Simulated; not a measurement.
Reaction (substitution at a C–S bond): `CCCCSCC` + `C=CS` → `C=CSCC` + `CCCCS`

Computed with an electronic-structure code on PBE0-D4/def2-TZVP structures; ΔE is electronic, products minus reactants. CBS: MP2 limit from def2 TZ/QZ plus the TZ coupled-cluster correction, frozen cores. This one scheme is used for every species. DFT in def2-TZVPP. B3LYP here is the variant with VWN-RPA as its local correlation; programs differ in this. One conformer a species, not always the lowest.

Question: Is it downhill or uphill in electronic energy at CCSD(T)/CBS, and by how much? (Best estimate.)

Answer: The calculation gave: Downhill: ΔE = -9.6 kJ/mol.

Question: What do these levels give: PBE0-D4, B3LYP-D4, ωB97X-V, B2PLYP, HF/def2-TZVPP, CCSD/def2-TZVPP? (Best estimate.)

Answer: The calculation gave: PBE0-D4 -10.5, B3LYP-D4 -9.8, ωB97X-V -9.1, B2PLYP -11.7, HF/def2-TZVPP -11.2, CCSD/def2-TZVPP -9.4 kJ/mol.

Largest T1 diagnostic among the species: 0.012.

Wall times of runs on species here: PBE0-D4/def2-TZVP vibrational analysis (2 runs), 20 s to 4.7 min each. They ran on 4 threads of Arm Neoverse V1 or Intel Xeon Platinum 8488C. Shared hosts; development build.
